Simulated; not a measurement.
The numbers below are computed, except where a source is named.
Rg0.25+, 110.75 electrons, occupied as [Rn] 5f14 6d8.75 7s1 7p1 (fractional occupations, a model configuration).

Level of theory: scalar-relativistic Kohn-Sham, LDA (Slater exchange, Perdew-Wang correlation), spin-unpolarised, spherical densities, finite nucleus; Fermi nuclear charge, rms radius 6.05 fm (estimated from 0.836 A^(1/3) + 0.57 fm) (a radial shooting solver on a logarithmic mesh with Libxc functionals).

Energy parts (eV):
| part | energy |
|---|---|
| total | -1245171.45 |
| kinetic | 1633975.18 |
| electron-nucleus | -3306230.59 |
| Hartree | 444753.31 |
| exchange-correlation | -17669.34 |

Orbitals (lengths in bohr, moments of r in powers of bohr; r(90%) holds 90 % of the orbital's charge):
| orbital | occ. | eigenvalue (eV) | <r^2> | r(90%) |
|---|---|---|---|---|
| 1s | 2 | -187352.2 | 0.0001454 | 0.0190 |
| 2s | 2 | -37966.73 | 0.002116 | 0.0664 |
| 2p | 6 | -28733.84 | 0.002182 | 0.0692 |
| 3s | 2 | -10147.18 | 0.01376 | 0.161 |
| 3p | 6 | -7680.730 | 0.01640 | 0.178 |
| 3d | 10 | -6150.173 | 0.01400 | 0.169 |
| 4s | 2 | -2880.020 | 0.06151 | 0.334 |
| 4p | 6 | -2081.536 | 0.07754 | 0.376 |
| 4d | 10 | -1499.431 | 0.08364 | 0.397 |
| 4f | 14 | -954.3221 | 0.07580 | 0.390 |
| 5s | 2 | -739.6915 | 0.2378 | 0.648 |
| 5p | 6 | -473.9142 | 0.3188 | 0.754 |
| 5d | 10 | -262.9622 | 0.4115 | 0.869 |
| 6s | 2 | -133.0195 | 1.004 | 1.34 |
| 5f | 14 | -70.0051 | 0.6207 | 1.10 |
| 6p | 6 | -62.9464 | 1.595 | 1.70 |
| 7s | 1 | -13.0562 | 6.700 | 3.55 |
| 6d | 8.75 | -12.1911 | 3.639 | 2.69 |
| 7p | 1 | -3.7376 | 17.89 | 5.97 |

The highest occupied level is 7p at -3.738 eV. The density falls to 0.001 e/bohr^3 at r = 4.64 bohr. The electron density at the nucleus is 3.678e+07 e/bohr^3 (large components only). Summed over all electrons, <r^2> = 85.97 bohr^2, which gives a Langevin (diamagnetic) susceptibility term of -68.1 x 10^-6 cm^3/mol.

Run time: the run behind this took 0.27 s (wall time) on one thread (processor not recorded).
